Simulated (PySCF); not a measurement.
PySCF input:

```python
from pyscf import gto, scf, dft

mol = gto.M(
    atom='''
    In   -0.00000000   -0.00000000   -0.03605115
    H     0.00000000    0.00000000    1.76650620
    ''',
    basis='def2-tzvpd',
    ecp='def2-tzvp',
    charge=0,
    spin=2,
    symmetry='C2v',
    verbose=4,
)

mf = dft.UKS(mol, xc='m062x').density_fit(auxbasis='def2-universal-jkfit')
mf.grids.level = 4
mf.conv_tol = 1e-9
mf.max_cycle = 100
mf.max_memory = 1500
mf.kernel()
if not mf.converged:
    mf = mf.newton()
    mf.kernel(mf.make_rdm1())
mf.analyze()
```

Question: Which total energy does the run end on?

Answer: -190.56708 Eh (M06-2X/def2-TZVPD).

This is an excited triplet: at this geometry the singlet lies 1.95 eV lower at CCSD(T)/CBS(def2-TZVPPD,def2-QZVPPD).
